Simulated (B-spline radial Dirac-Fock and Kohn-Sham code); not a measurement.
## Relativistic shifts of the levels of Bh²⁺

System: Bh²⁺ in the configuration [Rn] 5f14 6d4 7s1 (predicted ground configuration).

Both columns are ΔSCF binding energies of the configuration average from a radial B-spline solver: non-relativistic Hartree-Fock with a point nucleus, and Dirac-Fock with a finite nucleus and the Coulomb interaction alone, averaged over the two j levels with weights 2j+1.

```csv
shell,Hartree-Fock (eV),Dirac-Fock (eV),shift (eV),shift (%)
1s,138196.6,170135.5,+31938.91,+23.11
2s,24894.0,33998.8,+9104.80,+36.57
2p,24177.6,27369.4,+3191.80,+13.20
3s,6676.8,9077.0,+2400.24,+35.95
3p,6315.8,7248.2,+932.33,+14.76
3d,5648.1,5618.1,-29.99,-0.53
4s,1878.3,2575.2,+696.89,+37.10
4p,1701.5,1966.0,+264.42,+15.54
4d,1372.0,1361.1,-10.89,-0.79
4f,908.7,836.5,-72.23,-7.95
5s,469.1,661.0,+191.92,+40.91
5p,392.3,457.9,+65.62,+16.73
5d,253.8,245.0,-8.76,-3.45
5f,79.08,61.43,-17.64,-22.31
6p,64.11,73.66,+9.55,+14.90
6d,28.51,25.45,-3.06,-10.74
7s,19.69,25.26,+5.57,+28.28
```

Relativity binds 1s, 2s, 2p, 3s, 3p, 4s, 4p, 5s, 5p, 6p, 7s more strongly, among those listed most of all 5s in relative terms, and 3d, 4d, 4f, 5d, 5f, 6d more weakly, because the contracted s and p shells screen the nucleus better.

Values without a named source are computed, but for edge energies of neutral atoms, which are taken from tables.
